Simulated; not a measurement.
Task: Rn XLIII, configuration [Kr] 4d8 (the NIST ground configuration). Calculated with a radial shooting solver on a logarithmic mesh with Libxc functionals: scalar-relativistic Kohn-Sham, SCAN, spin-polarised, spherical densities, finite nucleus; open shells are filled with parallel spins first (spin-orbit coupling, left out, can overturn this in heavy ions); meta-GGA in the generalised Kohn-Sham scheme; Fermi nuclear charge, rms radius 5.6915 fm. Some entries of the table are withheld. Estimate them.

orbital  occ.  eigenvalue (hartree)  r(max) (bohr)  <r^2> (bohr^2)
1s up       1             -3694.946       0.009125       0.0003153
1s down     1             -3694.939       0.009125       0.0003153
2s up       1             -730.7433        0.05338        0.004749
2s down     1             -730.6780        0.05338        0.004749
2p up       3             -630.1828        0.04490        0.004118
2p down     3             -630.1143        0.04490        0.004118
3s up       1             -230.9730         0.1501         0.02998
3s down     1             -230.9250         0.1502         0.02997
3p up       3             -202.2740         0.1511         0.03129
3p down     3             -202.2181         0.1512         0.03127
3d up       5             -175.1240         0.1234         0.02586
3d down     5             -175.0410         0.1234         0.02585
4s up       1             -100.2735         0.3246          0.1246
4s down     1             -99.98904         0.3246          0.1247
4p up       3                   (1)         0.3391          0.1367
4p down     3                   (2)         0.3391          0.1369
4d up       5             -79.17763            (3)          0.1386
4d down     3             -78.90420            (4)          0.1388

Result: 
(1) 4p up eigenvalue (hartree): -89.93655
(2) 4p down eigenvalue (hartree): -89.66103
(3) 4d up r(max) (bohr): 0.3352
(4) 4d down r(max) (bohr): 0.3351

Timing: the calculation behind this took 0.17 s of wall time on one thread (processor not recorded).
